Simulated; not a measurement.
The structure below was handed to an optimiser as a first guess. SiCl(OH)3, start shape: tetrahedral.

```xyz
8

Si    -0.1635     0.0000     0.3014
Cl    -0.1635     0.0000     2.4086
O      1.4873     0.0000    -0.2822
H      2.1669     0.0000     0.4100
O     -0.9890     1.4297    -0.2822
H     -0.6746     1.7644    -1.1367
O     -0.9890    -1.4297    -0.2822
H     -0.6746    -1.7644    -1.1367
```
Charge 0, spin multiplicity 1.

Question: Describe the outcome of relaxing it with PBE0-D3(BJ)/def2-TZVP, restricted.

Answer: After 18 energy evaluations the energy has fallen by 19.6 kcal/mol and the intended bonds are there, in a shape that is tetrahedral. The end point (Cs): first-order saddle, 100i cm⁻¹. The lowest imaginary mode moves mainly H8, H6. The symmetry of the start probably held the run here.
Followed downhill from there, the structure relaxes by a further 1.10 kcal/mol and now the bonds are those of the previous point, in a shape that is tetrahedral (now against before: another conformation, H–O–Si–O torsions 66/174° against 53/121/175°). The end point (C3): minimum.

Final geometry:
Bonds (Å): Si1–Cl2 2.059, Si1–O3 1.620, Si1–O5 1.620, Si1–O7 1.620, O3–H4 0.958, O5–H6 0.958, O7–H8 0.958; angles (°): Cl2–Si1–O3 109.4, Cl2–Si1–O5 109.4, Cl2–Si1–O7 109.4, O3–Si1–O5 109.6, O3–Si1–O7 109.6, O5–Si1–O7 109.6, Si1–O3–H4 118.1, Si1–O5–H6 118.1, Si1–O7–H8 118.1.

Bonds are judged by distance (1.2 times the sum of covalent radii, 1.32 for bridging hydrogen, 1.5 where pieces are held stiffly; atoms across a flat four-ring of two O, N, S or halogen bridges, and doubly bridged s-block atoms, are not joined).
